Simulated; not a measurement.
Consider the substitution at a C–Sn bond: `N=[CH][SnH3]` + `[OH][AlH2]` → `N=C[O][AlH2]` + `[SnH4]`.

Program: an electronic-structure code. Geometries: PBE0-D4/def2-TZVP. ΔE: electronic, gas phase. CCSD(T)/CBS is the MP2 limit (def2-TZVPP, def2-QZVPP) plus CCSD(T) − MP2 in def2-TZVPP, frozen cores. This one scheme is used for every species. Functionals use def2-TZVPP. HSE06 is defined as in plane-wave codes. def2 core potentials past Kr. For Sn outer-core shells are correlated without core-valence functions, which leaves a few kJ/mol of doubt a bond. Each species was taken in one conformer, which may not be the lowest.

```json
{"level": "BLYP-D4", "ΔE (kJ/mol)": "-14.5", "difference from CCSD(T)/CBS": "-13.1"}
{"level": "HSE06-D4", "ΔE (kJ/mol)": "-18.4", "difference from CCSD(T)/CBS": "-17.0"}
{"level": "ωB97M-V", "ΔE (kJ/mol)": "-14.0", "difference from CCSD(T)/CBS": "-12.6"}
{"level": "revPBE", "ΔE (kJ/mol)": "-13.0", "difference from CCSD(T)/CBS": "-11.6"}
{"level": "r2SCAN", "ΔE (kJ/mol)": "-20.9", "difference from CCSD(T)/CBS": "-19.5"}
{"level": "PBE0", "ΔE (kJ/mol)": "-18.7", "difference from CCSD(T)/CBS": "-17.3"}
{"level": "r2SCAN0", "ΔE (kJ/mol)": "-21.4", "difference from CCSD(T)/CBS": "-20.0"}
{"level": "LC-ωPBE", "ΔE (kJ/mol)": "-18.5", "difference from CCSD(T)/CBS": "-17.1"}
{"level": "CCSD(T)/def2-SVP", "ΔE (kJ/mol)": "-30.5", "difference from CCSD(T)/CBS": "-29.1"}
{"level": "HF/def2-TZVPP", "ΔE (kJ/mol)": "-25.7", "difference from CCSD(T)/CBS": "-24.3"}
{"level": "CCSD(T)/CBS", "ΔE (kJ/mol)": "-1.4", "difference from CCSD(T)/CBS": "0"}
```

Largest T1 diagnostic among the species: 0.015.

Leaving LDA and LC-ωPBE aside and taking each functional with its dispersion term where it has one, the values, not all of them listed here, spread over 13.4 kJ/mol, from B97M-V to B2PLYP. LDA lies −15.0 kJ/mol from PBE without D4. In def2-TZVPP, CCSD(T) changes the Hartree–Fock value by +17.7 kJ/mol (the triples alone add +0.8 kJ/mol) and MP2 changes it by +21.6 kJ/mol.

CCSD(T)/CBS has its own doubt, a few kJ/mol and more with outer-core shells, so smaller differences from it don't rank the levels.

Wall-clock times of runs on species here (5 to 8 atoms): BLYP-D4/def2-TZVPP single point (4 runs), 0.5 to 2.2 s each on 2 threads; PBE0-D4/def2-TZVPP single point (4 runs), 0.6 to 2.8 s each on 2 threads; B97M-V/def2-TZVPP single point (4 runs), 1.9 to 9 s each on 2 threads; PBE0-D4/def2-TZVP relaxation (4 runs), 2.6 s to 1.9 min each on 2 threads; CCSD(T)/def2-QZVPP single point (2 runs), 3.9 to 30 s each on 2 threads, plus one NVIDIA H100 GPU for one of the runs; PBE0-D4/def2-TZVP vibrational analysis (4 runs), 22 to 99 s each on 2 threads. They ran on AMD EPYC 7R13 or Arm Neoverse V1 (where recorded). Some hosts and some GPUs were shared, so the times are rough. The program was a development build.
